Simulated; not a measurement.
Reactions of C2H7FSSi, SMILES `CSC(F)[SiH3]`.

Program: an electronic-structure code. Geometries: PBE0-D4/def2-TZVP. ΔE: electronic, gas phase. CBS: MP2 limit from def2 TZ/QZ plus the TZ coupled-cluster correction, frozen cores. This one scheme is used for every species, atoms too. Open shells (•) are unrestricted, without spin–orbit coupling. Spin–orbit coupling would lower the free atoms: a little for C, F, S, Si. def2 core potentials past Kr. For Br, Sb outer-core shells are correlated without core-valence functions, so the limit isn't a true one: a few kJ/mol of doubt a bond, and 10 to 20 or more in all where bonds break to atoms. Scalar relativity is left out up to krypton. One conformer a species, not always the lowest.

(1) Order these by ΔE at CCSD(T)/CBS, lowest first. (Best estimate.)
A. `CSC(F)[SiH3]` → `CSCF` + `[SiH2]`
B. `CSC(F)[SiH3]` → `CC(F)S[SiH3]`
C. `CSC(F)[SiH3]` + `[OH][SbH2]` → `[OH][SbH][SiH3]` + `CSCF`
D. `CSC(F)[SiH3]` → 2 C• + F• + 7 H• + S• + Si•
E. `CSC(F)[SiH3]` + `C=C[Si](N)(O)Cl` → `C=C[Si](N)(Cl)O[SiH3]` + `CSCF`
F. `CSC(F)[SiH3]` + `N[SiH](F)Br` → `F[SiH](Br)N[SiH3]` + `CSCF`
G. `CSC(F)[SiH3]` + `N[SiH2]F` → `F[SiH2][SiH3]` + `CSC(N)F`

Largest T1 diagnostic: 0.014, for `[OH][SbH][SiH3]`.

## Answers

(1) E (-1.30 eV), B (-0.90 eV), F (-0.74 eV), C (-0.51 eV), G (+1.02 eV), A (+2.26 eV), D (+42.61 eV).

Wall times of runs on species here (3 to 15 atoms): PBE0-D4/def2-TZVP relaxation (13 runs), 1.3 s to 2.7 min each on 2 to 4 threads, plus one NVIDIA H100 GPU for 2 of the runs; PBE0-D4/def2-TZVP vibrational analysis (7 runs), 0.9 s to 2.3 min each on 2 threads. They ran on various AMD EPYC, Arm Neoverse and Intel Xeon processors (where recorded). Some hosts and some GPUs were shared with other jobs. The program was a development build.
